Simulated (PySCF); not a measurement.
Calculation: PBE-D3(BJ)/def2-TZVP // PBE0-D3(BJ)/def2-TZVP (PySCF 2.14.0). All species are isolated molecules in the gas phase. 

Reference species (SMILES): `C1CC=1C#C` (neutral, multiplicity 1).

```json
{
 "HOMO": "-5.94 eV",
 "HOMO–LUMO gap": "3.87 eV",
 "LUMO": "-2.07 eV"
}
```

After one change: the HOMO falls by 0.04 eV; the HOMO–LUMO gap falls by 0.12 eV; the LUMO falls by 0.16 eV.

Q: Which change was made? The new species is one of these.
A) `C#CC#CC`
B) `C#CC1C=C1`
C) `C#CCC#C`
D) `C=C=C=C=C`

A: D, `C=C=C=C=C`
